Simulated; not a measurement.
Reactions of C2H5BO3, SMILES `CBOC(=O)O`.

Gas-phase electronic energies from the program, PBE0-D4/def2-TZVP geometries. CCSD(T)/CBS is the MP2 limit (def2-TZVPP, def2-QZVPP) plus CCSD(T) − MP2 in def2-TZVPP, frozen cores. This one scheme is used for every species, atoms too. No spin–orbit coupling; open shells (•) take unrestricted orbitals. Spin–orbit coupling would lower the free atoms: a little for B, C, O. One conformer a species, not always the lowest.

```tsv
reaction	CCSD/CBS(def2) (kcal/mol)
`CBOC(=O)O` + H₂O → `O=C(O)O` + `CBO`	-6.3
`CBOC(=O)O` → B• + 2 C• + 5 H• + 3 O•	1100.8
`CBOC(=O)O` + CH₄ → `CBOC(C)=O` + H₂O	4.1
`CBOC(=O)O` → `C=COB(O)O`	-46.6
`CBOC(=O)O` → `O=[C]O`• + `CB[O]`•	97.1
`CBOC(=O)O` + `N[SiH](O)F` → `CBO[SiH](N)F` + `O=C(O)O`	-5.2
`CBOC(=O)O` + H₂ → `CBOC=O` + H₂O	-5.3
`CBOC(=O)O` + `CB[SiH3]` → `CBBC` + `O=C(O)O[SiH3]`	6.6
`CBOC(=O)O` + `OC(F)(F)[SiH3]` → `CBC(O)(F)F` + `O=C(O)O[SiH3]`	4.6
`CBOC(=O)O` + `OB[SiH3]` → `CBBO` + `O=C(O)O[SiH3]`	9.8
```

**Question.** Give the CCSD(T)/CBS values in the same order. (Estimate.)

**Answer.** The calculation gave: -6.2, 1120.9, 4.0, -46.1, 98.0, -5.1, -4.6, 7.0, 4.9, 10.3 kcal/mol.

Largest T1 diagnostic: 0.032, for `CB[O]`•, so its coupled-cluster energy is less sure.

Wall-clock times of runs on species here: PBE0-D4/def2-TZVP vibrational analysis (16 runs), 0.15 s to 2.8 min each. They ran on 2 to 4 threads of various AMD EPYC, Arm Neoverse and Intel Xeon processors (where recorded). Some shared hosts; development build.
